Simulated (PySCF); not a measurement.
**Spin-rotation constants: `C(C[B@@H-](F)[PH3+])(F)(F)F`, C₂H₆BF₄P**

Molfile (atoms numbered from 1):
```
C2H6BF4P
     RDKit          3D

 14 13  0  0  0  0  0  0  0  0999 V2000
   -0.8854   -1.0863    1.2590 F   0  0  0  0  0  0  0  0  0  0  0  0
   -0.3993   -0.6725    0.0254 B   0  0  1  0  0  0  0  0  0  0  0  0
   -2.1625    0.1908   -0.5251 P   0  0  0  0  0  0  0  0  0  0  0  0
    0.7361    0.4993    0.1293 C   0  0  0  0  0  0  0  0  0  0  0  0
    2.1247   -0.0681    0.2659 C   0  0  0  0  0  0  0  0  0  0  0  0
    3.0655    0.8993    0.3635 F   0  0  0  0  0  0  0  0  0  0  0  0
    2.2858   -0.8409    1.3468 F   0  0  0  0  0  0  0  0  0  0  0  0
    2.4876   -0.8129   -0.7942 F   0  0  0  0  0  0  0  0  0  0  0  0
   -0.1816   -1.5681   -0.7179 H   0  0  0  0  0  0  0  0  0  0  0  0
   -2.6063    1.0928    0.4186 H   0  0  0  0  0  0  0  0  0  0  0  0
   -3.1741   -0.7324   -0.3794 H   0  0  0  0  0  0  0  0  0  0  0  0
   -2.6150    0.8308   -1.6675 H   0  0  0  0  0  0  0  0  0  0  0  0
    0.7521    1.1308   -0.7615 H   0  0  0  0  0  0  0  0  0  0  0  0
    0.5717    1.1369    0.9999 H   0  0  0  0  0  0  0  0  0  0  0  0
  1  2  1  0
  2  3  1  0
  2  4  1  0
  4  5  1  0
  5  6  1  0
  5  7  1  0
  5  8  1  0
  2  9  1  6
  3 10  1  0
  3 11  1  0
  3 12  1  0
  4 13  1  0
  4 14  1  0
M  CHG  2   2  -1   3   1
M  END
```

Computed with GIAO PBE0/pcSseg-1 magnetisability, rotational g tensor and spin-rotation constants, non-relativistic, gas phase in PySCF. Geometry: GFN2-xTB.

(1) Give the nuclear spin-rotation constants along the inertial axes (H = +C I·J) beside the isotropic shieldings.

(2) How do the rotational constants and the g tensor change when H9, H10, H11, H12, H13, H14 are replaced by deuterium?

Results:

(1) Rotational constants 3.2010, 0.7794, 0.7211 GHz. A star marks the isotopologue with that one atom substituted, in its own axes.
```
atom  isotope  Caa (kHz)  Cbb (kHz)  Ccc (kHz)  mean (kHz)  σ (ppm)
  F1      19F      0.311      0.685      0.533       0.510    372.6
  B2      11B      0.717      0.128      0.145       0.330    102.1
  P3      31P      3.394      0.886      0.797       1.692    513.9
  F6      19F      3.681      1.109      1.059       1.950    236.4
  F7      19F      4.958      0.762      0.905       2.209    251.5
  F8      19F      5.113      0.941      0.698       2.251    252.1
  H9       1H     -0.244     -0.078      0.040      -0.094     27.3
 H10       1H     -0.336     -0.092      0.020      -0.136     28.6
 H11       1H     -0.097     -0.051     -0.069      -0.072     28.3
 H12       1H     -0.288      0.007     -0.079      -0.120     28.2
 H13       1H     -0.334      0.021     -0.093      -0.135     30.5
 H14       1H     -0.335     -0.094      0.021      -0.136     30.1
  C4     13C*      0.492      0.133      0.124       0.249    153.9
  C5     13C*      0.996      0.253      0.231       0.493     49.0
```
For the geometry as given, no vibrational averaging.

(2) Constants 2.9523, 0.7307, 0.6801 GHz; g -0.0291, -0.0028, -0.0053, against -0.0312, -0.0027, -0.0053 before.

Run time: the PySCF run behind this (14 atoms in its input) needed 49 s of wall time on one thread of Arm Neoverse N1, with a peak memory of 0.77 GiB. The host was shared, so the time is rough.
